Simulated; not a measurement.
Molecular dynamics of H$_{14}$CO$_{7}$

Input file:

```yaml
crystal:
  lattice:
    - [6.223084, 0.0, 0.0]
    - [0.0, 6.223084, 0.0]
    - [0.0, 0.0, 6.223084]
  atoms:
    - { symbol: O, position: [0.94331231, 0.83807246, 0.25166221] }
    - { symbol: H, position: [0.88417965, 0.73870929, 0.35789711] }
    - { symbol: H, position: [1.0264321, 0.75232994, 0.14729911] }
    - { symbol: O, position: [-0.02341929, 0.10273479, 0.75428533] }
    - { symbol: H, position: [-0.06640374, -0.00431115, 0.65233546] }
    - { symbol: H, position: [-0.0021622, 0.22862775, 0.67008204] }
    - { symbol: O, position: [0.53961013, 0.36962903, 0.77484643] }
    - { symbol: H, position: [0.40907206, 0.4209238, 0.83665408] }
    - { symbol: H, position: [0.60605912, 0.27769203, 0.88692947] }
    - { symbol: O, position: [0.85716601, 0.48032186, 0.5006484] }
    - { symbol: H, position: [0.76245489, 0.46581131, 0.62275516] }
    - { symbol: H, position: [0.78413435, 0.38112207, 0.39975882] }
    - { symbol: O, position: [0.67731045, 0.18239176, 0.20088328] }
    - { symbol: H, position: [0.55509006, 0.11105644, 0.25884172] }
    - { symbol: H, position: [0.78563007, 0.06444862, 0.17877221] }
    - { symbol: O, position: [0.43493384, 0.79935217, 0.44898561] }
    - { symbol: H, position: [0.29195081, 0.78024731, 0.50795943] }
    - { symbol: H, position: [0.52573989, 0.69370404, 0.52663008] }
    - { symbol: O, position: [0.25450063, 0.68642599, 0.9399244] }
    - { symbol: C, position: [0.37200736, 0.83884717, 0.93082381] }
    - { symbol: H, position: [0.31427476, 1.00752511, 0.96014067] }
    - { symbol: H, position: [0.53918773, 0.82560507, 0.90126083] }
basis:
  ecutwfc: 500.0
kpoints:
  mp_grid: { grid: [1, 1, 1] }
hamiltonian:
  xc: r2scan
  dispersion: d3bj
scf:
  occupations: { method: fermi_dirac, width: 0.05 }
  lower_state_search: "off"
  max_iter: 74
md:
  timestep: 3.0
  n_steps: 30
  ensemble: nve
  temperature: 250.0
  initial_velocities: maxwell_boltzmann
  seed: 815788
```

Launched with:

```bash
$ dft run input.yaml --threads 1 --pin off --max-ram 3072MiB --backend cpu --events-out ev --progress --plain --runs-dir out
```

It goes on from the last frame of an earlier run, with new velocities.

Output, in part (warnings, step lines):

```
md step     0: t =     0.00 fs  T =   250.0 K  F+E_penalty+E_count = -4455.68790698 eV  E_kin = 0.678615 eV  conserved = -4455.00929199 eV  (9 SCF iters)
md step     7: t =    21.00 fs  T = 21124856.0 K  F+E_penalty+E_count = -4375.53335542 eV  E_kin = 57342.576085 eV  conserved = 52967.04272914 eV  (24 SCF iters)
md step     8: t =    24.00 fs  T = 21091711.5 K  F+E_penalty+E_count = -4193.55459621 eV  E_kin = 57252.606639 eV  conserved = 53059.05204290 eV  (20 SCF iters)
md step     9: t =    27.00 fs  T = 21247877.3 K  F+E_penalty+E_count = -4378.72789841 eV  E_kin = 57676.512599 eV  conserved = 53297.78470028 eV  (24 SCF iters)
md step    10: t =    30.00 fs  T = 21520884.5 K  F+E_penalty+E_count = -4404.23994441 eV  E_kin = 58417.579699 eV  conserved = 54013.33975434 eV  (29 SCF iters)
md step    11: t =    33.00 fs  T = 22025572.6 K  F+E_penalty+E_count = -4366.35919590 eV  E_kin = 59787.535318 eV  conserved = 55421.17612201 eV  (20 SCF iters)
md step    12: t =    36.00 fs  T = 25023294.2 K  F+E_penalty+E_count = -4052.21416954 eV  E_kin = 67924.730546 eV  conserved = 63872.51637661 eV  (20 SCF iters)
md step    13: t =    39.00 fs  T = 30728189.0 K  F+E_penalty+E_count = -4254.87049387 eV  E_kin = 83410.439319 eV  conserved = 79155.56882491 eV  (22 SCF iters)
[... lines left out ...]
md step    22: t =    66.00 fs  T = 51199160.2 K  F+E_penalty+E_count = -4127.03840766 eV  E_kin = 138978.071363 eV  conserved = 134851.03295574 eV  (24 SCF iters)
md step    23: t =    69.00 fs  T = 63292495.6 K  F+E_penalty+E_count = -4400.18358490 eV  E_kin = 171804.946093 eV  conserved = 167404.76250823 eV  (25 SCF iters)
md step    24: t =    72.00 fs  T = 63309639.8 K  F+E_penalty+E_count = -4386.04836606 eV  E_kin = 171851.483361 eV  conserved = 167465.43499538 eV  (23 SCF iters)
md step    25: t =    75.00 fs  T = 63403662.0 K  F+E_penalty+E_count = -4405.83531758 eV  E_kin = 172106.702931 eV  conserved = 167700.86761363 eV  (21 SCF iters)
Error: SIGTERM received: cancelled by the caller after 19 completed SCF iterations
```

The steps, from the saved trajectory:

```
time (fs)     T (K)  potential energy less start (eV)  conserved less start (meV/atom)
      0.0       250                             0.000                             0.00
      3.0       356                             1.022                            59.60
      6.0       874                             4.728                           291.85
      9.0      1435                             9.915                           596.82
     12.0      1725                             8.508                           568.70
     15.0   1458644                            89.715                        184021.19
     18.0   9375975                           157.689                       1163987.26
     21.0  21124856                            80.155                       2610093.27
     24.0  21091711                           262.133                       2614275.52
     27.0  21247877                            76.960                       2625127.00
     30.0  21520885                            51.448                       2657652.23
     33.0  22025573                            89.329                       2721644.79
     36.0  25023294                           403.474                       3105796.62
     39.0  30728189                           200.817                       3800480.82
     42.0  32286493                           109.176                       3988585.92
     45.0  31780564                            63.054                       3924065.68
     48.0  31354030                            66.861                       3871611.02
     51.0  31477833                            49.228                       3886084.90
     54.0  34156549                           170.248                       4222097.90
     57.0  43836628                            48.536                       5410937.73
     60.0  44527990                           127.251                       5499819.02
     63.0  46548213                            68.824                       5746427.59
     66.0  51199160                           328.649                       6332092.83
     69.0  63292496                            55.504                       7811807.81
     72.0  63309640                            69.640                       7814565.65
     75.0  63403662                            49.853                       7825267.13
```

The calculation hadn't finished when its time ran out. The conserved energy changed by up to 7.8e+06 meV per atom, so the integration failed: the time step of 3 fs is too long for the fastest motions that this run met, and the later frames carry no physical meaning.

Mean squared displacements from the first frame to the last, about the centre of mass: O 8368.86 Å², H 268338.36 Å², C 172.88 Å².

Last frame:

```xyz
22
Lattice="6.2231 0.0000 0.0000 0.0000 6.2231 0.0000 0.0000 0.0000 6.2231" Properties=species:S:1:pos:R:3
O 19.587 3.009 12.009
H -43.474 -19.493 -1.784
H 85.431 0.616 30.634
O 33.031 109.777 55.435
H 31.414 -59.663 -4.276
H -832.881 391.326 1305.358
O -0.167 13.034 -30.224
H 8.580 -231.876 -47.815
H -161.048 -345.520 191.353
O 43.024 62.836 -127.763
H -565.505 -274.286 -46.435
H 46.077 5.960 13.857
O 32.523 20.884 15.893
H -15.909 55.185 -18.936
H -109.895 -14.683 -11.998
O -31.105 -122.050 -14.485
H -20.760 -11.574 13.350
H 240.351 -525.820 393.496
O -1.601 4.877 -8.744
C 3.351 -5.436 13.425
H 19.638 12.759 -1.744
H 203.143 61.621 79.097
```

Time of the run: 17 min on 1 thread of Intel(R) Xeon(R) Platinum 8488C (Sapphire Rapids), on a shared host, peak memory 0.85 GiB.
